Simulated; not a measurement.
Isolated molecules relaxed with PBE0-D4/def2-TZVP; ΔE leaves out vibrations. CCSD(T)/CBS is the MP2 limit (def2-TZVPP, def2-QZVPP) plus CCSD(T) − MP2 in def2-TZVPP, frozen cores. This one scheme is used for every species. Functionals use def2-TZVPP. B3LYP here is the variant with VWN-RPA as its local correlation; programs differ in this. For Ge outer-core shells are correlated without core-valence functions, which leaves a few kJ/mol of doubt a bond. Scalar relativity is left out up to krypton. One conformer a species, not always the lowest.

Consider the hydrogenolysis of a C–N bond: `N[CH2][GeH]([OH])[F]` + H₂ → `[CH3][GeH]([OH])[F]` + NH₃.

```tsv
level	ΔE (kJ/mol)	difference from CCSD(T)/CBS
PBE0-D4	-119.0	2.5
B3LYP-D4	-117.6	3.9
ωB97X-V	-117.6	3.9
ωB97M-V	-119.7	1.8
PBE	-118.2	3.3
r2SCAN	-121.5	0.0
PBE0	-122.8	-1.3
HF/def2-TZVPP	-134.4	-12.9
HF/def2-QZVPP	-134.9	-13.4
HF/CBS(def2)	-134.9	-13.4
CCSD(T)/CBS	-121.5	0
```

Largest T1 diagnostic among the species: 0.011.

The D4 term adds +7.0 kJ/mol with B3LYP and +3.8 kJ/mol with PBE0; it sums over pairs of atoms, weighted by their polarisabilities, and B3LYP, whose exchange is more repulsive, gets the larger term. In def2-TZVPP, CCSD(T) changes the Hartree–Fock value by +13.1 kJ/mol (the triples alone add +3.2 kJ/mol) and MP2 changes it by +12.9 kJ/mol. From PBE to PBE0 (25 % exact exchange), in def2-TZVPP and without D4, ΔE moves by −4.6 kJ/mol.

CCSD(T)/CBS has its own doubt, a few kJ/mol and more with outer-core shells, so smaller differences from it don't rank the levels.

Wall times of runs on species here (2 to 11 atoms): B97M-V/def2-TZVPP single point (3 runs), 0.15 to 7.5 s each; wB97X-V/def2-TZVPP single point (4 runs), 0.15 to 8.5 s each; PBE0-D4/def2-TZVP vibrational analysis (3 runs), 0.15 to 86 s each; CCSD(T)/def2-TZVPP single point (4 runs), 0.1 s to 5.4 min each. They ran on 2 to 4 threads of AMD EPYC 7R13 or Arm Neoverse V1 (where recorded). Some hosts were shared with other jobs. The program was a development build.
